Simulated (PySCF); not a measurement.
Precursor series Zr NH2-OCH3. Gas-phase values, no solvent. One relaxed conformer stands for each flexible species; it need not be the lowest.

The charge on the central atom (Mulliken) from two functionals at the same geometries (PBE-D3(BJ)/def2-SVP), both in PySCF: PBE-D3(BJ)/def2-TZVP and TPSSh-D3(BJ)/def2-TZVP. 

```json
[
 {"species": "0 of 4 NH2 replaced by OCH3", "TPSSh-D3(BJ)/def2-TZVP (e)": "1.72"},
 {"species": "1 of 4 NH2 replaced by OCH3", "TPSSh-D3(BJ)/def2-TZVP (e)": "1.73"},
 {"species": "2 of 4 NH2 replaced by OCH3 ([Zr(NH2)2(OCH3)2])", "TPSSh-D3(BJ)/def2-TZVP (e)": "1.74"},
 {"species": "3 of 4 NH2 replaced by OCH3", "TPSSh-D3(BJ)/def2-TZVP (e)": "1.75"},
 {"species": "4 of 4 NH2 replaced by OCH3 ([Zr(OCH3)4])", "TPSSh-D3(BJ)/def2-TZVP (e)": "1.77"}
]
```

Problem. What does PBE-D3(BJ)/def2-TZVP give for each?

Solution. 
- 0 of 4 NH2 replaced by OCH3: 1.51
- 1 of 4 NH2 replaced by OCH3: 1.51
- 2 of 4 NH2 replaced by OCH3 ([Zr(NH2)2(OCH3)2]): 1.50
- 3 of 4 NH2 replaced by OCH3: 1.51
- 4 of 4 NH2 replaced by OCH3 ([Zr(OCH3)4]): 1.51
Over these rows, drawn at random from the members with no instability flagged (it was tested for open shells, ions and some series alone), PBE minus TPSSh-D3(BJ): mean -0.24 e, from -0.26 e to -0.21 e.
